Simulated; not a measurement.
`S[Si@H]1O[C@@H]1Cl` and `S[SiH]1CO1` differ in one atom or group.

PBE0-D4/def2-TZVP geometries, multiplicity 1. Each molecule was computed in one conformer, which needn't be the lowest.

```csv
property,`S[Si@H]1O[C@@H]1Cl`
HOMO–LUMO gap (PBE0/def2-TZVPP) / eV,6.70
"ideal-gas entropy at 298 K and 1 bar (rigid rotor, harmonic PBE0-D4/def2-TZVP) / J/(mol·K)",345
HOMO–LUMO gap (B3LYP/def2-TZVPP) / eV,6.27
size of the dipole moment (ωB97M-V/def2-TZVPP) / D,3.08
HOMO energy (PBE0/def2-TZVPP) / eV,-7.35
HOMO–LUMO gap (ωB97M-V/def2-TZVPP) / eV,10.69
```

Task: Give the same properties after the change, and the shifts. (Estimate.)

Result: Computed: 
```tsv
property	`S[SiH]1CO1`	shift
HOMO–LUMO gap (PBE0/def2-TZVPP) / eV	7.31	0.61
ideal-gas entropy at 298 K and 1 bar (rigid rotor, harmonic PBE0-D4/def2-TZVP) / J/(mol·K)	313	-32
HOMO–LUMO gap (B3LYP/def2-TZVPP) / eV	6.86	0.59
size of the dipole moment (ωB97M-V/def2-TZVPP) / D	2.01	-1.07
HOMO energy (PBE0/def2-TZVPP) / eV	-7.48	-0.13
HOMO–LUMO gap (ωB97M-V/def2-TZVPP) / eV	11.28	0.59
```

With PBE0 the HOMO falls by 0.13 eV and the LUMO rises by 0.48 eV, so the gap widens by about 0.61 eV. PBE moves the HOMO by -0.11 eV and ωB97M-V by -0.17 eV. Dipoles are sizes alone; their direction can turn.

Positive LUMOs are unbound, so they and the gaps depend on the basis.

B3LYP here is the variant with VWN-RPA as its local correlation; programs differ in this.

Wall times of runs on species here (8 atoms): PBE0-D4/def2-TZVPP single point (2 runs), 2.9 s each; B97M-V/def2-TZVPP single point (2 runs), 9 s each; wB97M-V/def2-TZVPP single point (2 runs), 10 to 11 s each; PBE0-D4/def2-TZVP relaxation (2 runs), 30 to 42 s each; PBE0-D4/def2-TZVP vibrational analysis (2 runs), 96 s to 1.8 min each. They ran on 2 to 4 threads of Arm Neoverse V2. The hosts were shared, and the program was a development build.
